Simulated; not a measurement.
YC₄⁺, relaxed as a singlet with RKS B3LYP-D4/def2-SVP, starting from the GFN1-xTB geometry. Force threshold 0.02 eV/Å.

In the def2 sets Y takes a core potential; there is no spin–orbit coupling. The restricted singlet is unstable towards broken spin symmetry in Hartree–Fock (as tested in another run); at B3LYP-D4/def2-SVP this wasn't settled. The relaxation made no stability test and no search for a lower SCF solution. No other spin state of charge 1 was run. Another isomer (singlet) lies 2.16 eV lower at PBE0-D4/def2-TZVP; other spin states weren't run for this one.

Start:

```csv
atom,x (Å),y (Å),z (Å)
Y1,-1.838,-1.504,2.138
C2,1.128,1.873,-1.443
C3,0.154,-0.069,-0.154
C4,0.817,0.785,-0.967
C5,-0.262,-1.085,0.426
```

```tsv
step	energy (eV)	largest force component (eV/Å)	SCF passes
1	-5172.5454	6.340	60
2	-5173.8215	1.871	37
3	-5174.0822	0.731	31
4	-5174.1258	0.778	31
5	-5174.1431	0.102	29
6	-5174.1441	0.018	26
```

Force components are those of the run's own axes.

End:

Cartesian coordinates in Å:
```
Y -1.602 -1.906 1.945
C 1.380 1.656 -1.679
C 0.075 0.083 -0.089
C 0.729 0.869 -0.886
C -0.582 -0.702 0.708
```

By distances, no bond broke or formed. The bond that changes most is Y1–C5, from 2.36 to 2.01 Å (atoms count from 1).

No frequencies were taken in this run, so the end may be a saddle point.

Run time 12 s (4 threads of Intel Xeon Platinum 8259CL on a shared host).
